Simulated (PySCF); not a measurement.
Compound: C3H11FSi2.
Numbering: `[F:1][CH2:2][SiH2:3][CH2:4][CH2:5][SiH3:6]` (hydrogens: H7, H8 on C2; H9, H10 on Si3; H11, H12 on C4; H13, H14 on C5; H15, H16, H17 on Si6)

Method used: PySCF 2.14.0, density-fitted response routines, TDDFT B3LYP/def2-SVPD, vertical, gas phase, core orbitals frozen in the response. The structure is a single GFN2-xTB conformer in the gas phase; no vibrational or solvent corrections. Torsions of this conformer, `[F:1][CH2:2][SiH2:3][CH2:4][CH2:5][SiH3:6]`: F1–C2–Si3–C4 -55°, C2–Si3–C4–C5 180°, Si3–C4–C5–Si6 -179°.

Computed states:

| state | E (eV) | f |
| --- | --- | --- |
| S1 | 6.79 | 0.0006 |
| S2 | 7.07 | 0.057 |
| S3 | 7.39 | 0.041 |
| S4 | 7.70 | 0.016 |
| S5 | 7.74 | 0.175 |
| S6 | 7.79 | 0.036 |
| S7 | 7.89 | 0.044 |
| S8 | 7.99 | 0.114 |

Each state is given a Gaussian of 0.4 eV full width at half maximum, with ε(max) = 2.175×10⁸ f / Δν̃ (Δν̃ the width in cm⁻¹). The width is an assumption, not a result. The curve ends short of the highest state used, and states not computed would add to its high-energy end.

Question: What does the envelope look like, and where are its maxima?

Answer: 
λ (nm), ε (L mol⁻¹ cm⁻¹) and a bar:
```
    167.9       5129 ##############################
    169.3       4525 ##########################
    170.7       4343 #########################
    172.1       4385 ##########################
    173.5       4465 ##########################
    174.9       4408 ##########################
    176.3       4100 ########################
    177.7       3533 #####################
    179.1       2799 ################
    180.6       1984 ############
    182.0       1320 ########
    183.4        812 #####
    184.8        466 ###
    186.2        251 #
    187.6        129 #
    189.0         63 
    190.4         30 
    191.8         14 
    193.2          7 
    194.7          3 
    196.1          1 
    197.5          1 
    198.9          0 
    200.3          0
```

Maxima: 174 nm (7.13 eV), ε about 4500, made up of S2 (80%) and S3 (20%) (hardly more than a shoulder) (ε in L mol⁻¹ cm⁻¹; maxima over ε = 5, shares over 10%). At its high-energy end, 7.39 eV, the curve is still rising (ε about 5200, from S2, S3 and S5).

Question: Coming from long wavelengths, where does ε first pass 100 L mol⁻¹ cm⁻¹?

Answer: At about 188 nm (6.59 eV), 0.20 eV below S1.

Question: What would ε be at 7.13 eV, the highest of these maxima, with half the width (0.2 eV)?

Answer: About 5830 L mol⁻¹ cm⁻¹ against 4470, a factor of about 1.3; a lone state at its own centre would give exactly 2.

Question: On this curve, what absorbance would a 10⁻⁵ mol/L sample give at 193 nm over a 1 cm path?

Answer: 193 nm is 6.424 eV, where ε is about 7.3 L mol⁻¹ cm⁻¹, so A = ε c l ≈ 7.3e-05 (Beer–Lambert, with the gas-phase spectrum and the assumed width).

The TDDFT B3LYP/def2-SVPD run behind this (17 atoms in its input) needed 51 s of wall time on one thread of Arm Neoverse V1, with a peak memory of 0.88 GiB. The host was shared with other jobs, which can slow a run.
